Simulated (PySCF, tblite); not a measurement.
Species: C₅H₉NO₂.
SMILES with atom numbers: `[CH3:1][C:2](=[O:3])[C@H:4]([CH3:5])[C:6]([NH2:7])=[O:8]` (hydrogens: H9, H10, H11 on C1; H12 on C4; H13, H14, H15 on C5; H16, H17 on N7)

Structure optimised with GFN2-xTB, isolated species.

Entries marked ? are missing. Bonds in one row agree within 0.01 Å.

```csv
coordinate,value
C1–C2,?
C2=O3,1.211 Å
C2–C4,?
C4–C5,?
C4–C6,?
C6–N7,1.348 Å
C6=O8,1.206 Å
"C1–H9, C1–H10, C1–H11",1.087 Å
C4–H12,1.095 Å
"C5–H13, C5–H14, C5–H15",1.087 Å
N7–H16,1.007 Å
N7–H17,1.009 Å
C1–C2–O3,?
C1–C2–C4,117.1°
O3–C2–C4,120.0°
C2–C4–C5,116.5°
C2–C4–C6,104.4°
C5–C4–C6,?
C4–C6–N7,?
C4–C6–O8,122.9°
N7–C6–O8,124.5°
```

Question: Estimate the withheld lengths and angles.

Answer: 
- C1–C2 = 1.498 Å, drawn single (methyl carbon next to a carbonyl to ketone carbonyl carbon); 0.01 Å above the sum of covalent radii, 1.49 Å.
- C2–C4 = 1.517 Å, drawn single (ketone carbonyl carbon to sp3 carbon next to a carbonyl); 0.03 Å above the sum of covalent radii, 1.49 Å.
- C4–C5 = 1.521 Å, drawn single (sp3 carbon next to a carbonyl to methyl carbon); equal to the sum of covalent radii, 1.52 Å.
- C4–C6 = 1.546 Å, drawn single (sp3 carbon next to a carbonyl to amide carbonyl carbon); 0.06 Å above the sum of covalent radii, 1.49 Å.
- C1–C2–O3 = 122.8°, at the ketone carbonyl carbon; the outer atoms are 2.383 Å apart.
- C5–C4–C6 = 110.7°, at the sp3 carbon next to a carbonyl; the outer atoms are 2.523 Å apart.
- C4–C6–N7 = 112.7°, at the amide carbonyl carbon; the outer atoms are 2.411 Å apart.

Radii are Cordero's, carbon taken as 0.76, 0.73 or 0.69 Å for four, three, and two or fewer neighbours.

Its GFN2-xTB frequencies are all real (lowest 39 cm⁻¹). The numbers are those of one conformer (C1–C2–C4–C5 22°, C2–C4–C6–N7 -68°, C4–C6–N7–H 173° and 16°).

These are computed values.

Run time: one of the runs behind this, the PBE0/pcSseg-1 NMR shielding run (17 atoms in its input), needed 47 s of wall time on one thread (processor not recorded).
